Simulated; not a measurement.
Reactions of `C[S][GeH3]`.

Calculated with an electronic-structure code (gas phase, PBE0-D4/def2-TZVP geometries, no zero-point term in ΔE). CCSD(T)/CBS is the MP2 limit (def2-TZVPP, def2-QZVPP) plus CCSD(T) − MP2 in def2-TZVPP, frozen cores. This one scheme is used for every species, atoms too. DFT in def2-TZVPP. B3LYP here is the variant with VWN-RPA as its local correlation; programs differ in this. Open shells (•) are unrestricted, without spin–orbit coupling. def2 core potentials past Kr. For Ge, Te outer-core shells are correlated without core-valence functions, so the limit isn't a true one: a few kJ/mol of doubt a bond, and 10 to 20 or more in all where bonds break to atoms. Scalar relativity is left out up to krypton. One conformer a species, not always the lowest.

| reaction | HF/CBS(def2) (kJ/mol) | B3LYP-D4 (kJ/mol) | CCSD(T)/CBS(def2) (kJ/mol) |
| --- | --- | --- | --- |
| `C[S][GeH3]` + `OC(O)O` → `OC(O)[O][GeH3]` + CH₃SH | 7 | 16 | 17 |
| `C[S][GeH3]` → CH₃SH + `[GeH2]` | 184 | 197 | 213 |
| `C[S][GeH3]` + `OB(O)O` → `OB(O)[O][GeH3]` + CH₃SH | 1 | 15 | 16 |
| `C[S][GeH3]` + `[OH]`• → `C[S][GeH2]`• + H₂O | -83 | -161 | -161 |
| `C[S][GeH3]` + H• → `C[S][GeH2]`• + H₂ | -67 | -111 | -92 |
| `C[S][GeH3]` → `[CH2]` (triplet) + `[SH][GeH3]` | 272 | 417 | 423 |
| `C[S][GeH3]` → `S[CH2][GeH3]` | 67 | 64 | 58 |
| `C[S][GeH3]` + `OC[TeH]` → `[GeH3][O]C[TeH]` + CH₃SH | 13 | 25 | 26 |
| `C[S][GeH3]` + `CNC` → `C[N](C)[GeH3]` + CH₃SH | 49 | 47 | 44 |
| `C[S][GeH3]` → `C[S][GeH2]`• + H• | 283 | 351 | 368 |

Largest T1 diagnostic: 0.015, for `C[S][GeH2]`•.

Wall-clock times of runs on species here (2 to 13 atoms): PBE0-D4/def2-TZVPP single point (18 runs), 0.05 to 4.4 s each; PBE0-D4/def2-TZVP vibrational analysis (15 runs), 0.15 s to 3.4 min each. They ran on 2 to 4 threads of various AMD EPYC, Arm Neoverse and Intel Xeon processors (where recorded). Some hosts were shared with other jobs. The program was a development build.
